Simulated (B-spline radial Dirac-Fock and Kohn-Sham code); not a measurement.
Es⁺: non-radiative channels of the 4d5/2 vacancy

System: einsteinium as Es⁺, [Rn] 5f11 6d1 (not the ground configuration).

The computed values come from a radial finite-basis atomic code: a relativistic independent-particle model: LDA orbitals of the hole state, radiative multipoles to third order, Auger rates from the Coulomb interaction with a continuum orbital, Dirac-Fock energies. Kinetic energies are configuration averages from the vacuum level; the two-hole energies are estimated from single-hole states.

| transition | kinetic energy (eV) | width (meV) | share (%) |
| --- | --- | --- | --- |
| N5-N7O2 | – | 952 | 14.2 |
| N5-N7O3 | – | 837 | 12.5 |
| N5-N6O5 | – | 750 | 11.2 |
| N5-N7O4 | – | 835 | 12.5 |
| N5-N7O5 | – | 1450 | 21.7 |
| N5-N7P1 | – | 170 | 2.5 |
| N5-N7P2 | – | 147 | 2.2 |
| N5-O3O5 | 541.9 | 116 | 1.7 |
| N5-O4O5 | 661.5 | 118 | 1.8 |
| N5-O5O5 | 675.3 | 130 | 1.9 |

A dash stands for an energy that rests on an unreliable hole state.

Coster-Kronig rates are the weakest part of this model and often come out 1.5 to 2.5 times too large. The listed channels hold 82 % of the non-radiative rate. Summed by principal shells, of 6.70 eV in all: NNO 78.1 %, NOO 13.7 %, NNP 7.2 %, NOP 1.0 %.
